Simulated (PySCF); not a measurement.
Here is a job for PySCF.
```python
from pyscf import gto, scf, dft

mol = gto.M(
    atom='''
C     1.276646   -0.070834    0.004906
C    -0.005771    0.282904    0.170940
C    -1.273840   -0.066714   -0.088017
H     1.579451   -0.970743   -0.528208
H     2.082339    0.528773    0.397807
H    -2.104050    0.535536    0.245284
H    -1.539950   -0.965704   -0.641858
''',
    basis='def2-svpd',
    charge=0,
    spin=2,
    verbose=4,
)

mf = dft.UKS(mol)
mf.xc = 'camb3lyp'
mf.grids.atom_grid = (99, 590)
mf.grids.prune = None
mf.kernel()
```

### Question
What does this run give for the nuclear repulsion energy, Mulliken (on the basis functions themselves) charges in atom order, dipole moment, <S^2>?

### Answer

```yaml
nuclear_repulsion_energy: 58.6541 Eh
Mulliken (on the basis functions themselves) charges in atom order: C1 0.38, C2 0.40, C3 0.38, H4 -0.37, H5 -0.21, H6 -0.21, H7 -0.37
dipole_moment: 0.61 D
"<S^2>": 2.024
```

The molecule is allene in a triplet state, which is an excited state: its ground state is a closed-shell singlet. The SCF solution isn't shown to be the lowest triplet. The negative charges on hydrogen are an artefact of Mulliken's partition with diffuse basis functions, not a sign of real C–H polarity.
